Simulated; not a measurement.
Values are calculated unless marked as measured or tabulated.
All-electron atom: Fl in [Rn] 5f14 6d10 7s2 7p2 (a chosen configuration; the ground configuration is not known). Code: a radial shooting solver on a logarithmic mesh with Libxc functionals. Model: Dirac Kohn-Sham, PBE, spin-unpolarised, spherical densities, point nucleus; open shells fill j = l - 1/2 first. Some entries of the table are withheld. Estimate them.

orbital,occ.,eigenvalue (Ry),<r^2> (bohr^2),r(max) (bohr)
1s1/2,2,-14918.28,0.0001293,0.004909
2s1/2,2,-3060.256,0.001835,0.03308
2p1/2,2,-2962.850,0.001181,0.02136
2p3/2,4,-2072.961,0.002336,0.03385
3s1/2,2,-822.4362,(1),0.09591
3p1/2,2,-779.9826,(2),0.08736
3p3/2,4,-563.9047,(3),0.1115
3d3/2,4,-506.1137,0.01223,0.08414
3d5/2,6,-470.4374,0.01373,0.08992
4s1/2,2,-236.8913,0.05522,0.2129
4p1/2,2,-217.0227,0.05376,0.2078
4p3/2,4,-155.0940,0.07784,0.2518
4d3/2,4,-126.8758,0.07362,0.2378
4d5/2,6,-117.1804,0.08034,0.2489
4f5/2,6,-80.20035,0.06835,(4)
4f7/2,8,-77.33162,0.07128,(5)
5s1/2,2,-62.49985,0.2125,(6)
5p1/2,2,(7),0.2210,0.4282
5p3/2,4,(8),0.3158,0.5102
5d3/2,4,-23.86158,0.3535,0.5257
5d5/2,6,-21.38031,0.3860,0.5481
6s1/2,2,-11.78322,0.8640,0.8332
6p1/2,2,-8.60879,0.9854,0.8745
5f5/2,6,-7.20698,0.5157,(9)
5f7/2,8,-6.66620,0.5405,(10)
6p3/2,4,-4.71071,1.528,1.067
6d3/2,4,-1.24296,2.585,1.259
7s1/2,2,-0.98985,5.443,1.892
6d5/2,6,-0.93096,3.040,1.336
7p1/2,2,-0.36105,9.239,2.247
7p3/2,0,-0.10134,23.55,3.292

Answer. 
(1) 3s1/2 <r^2> (bohr^2): 0.01225
(2) 3p1/2 <r^2> (bohr^2): 0.01074
(3) 3p3/2 <r^2> (bohr^2): 0.01675
(4) 4f5/2 r(max) (bohr): 0.2029
(5) 4f7/2 r(max) (bohr): 0.2075
(6) 5s1/2 r(max) (bohr): 0.4236
(7) 5p1/2 eigenvalue (Ry): -53.75874
(8) 5p3/2 eigenvalue (Ry): -35.81394
(9) 5f5/2 r(max) (bohr): 0.5843
(10) 5f7/2 r(max) (bohr): 0.5963

Timing: the run behind this took 0.3 s of wall time on one thread (processor not recorded).
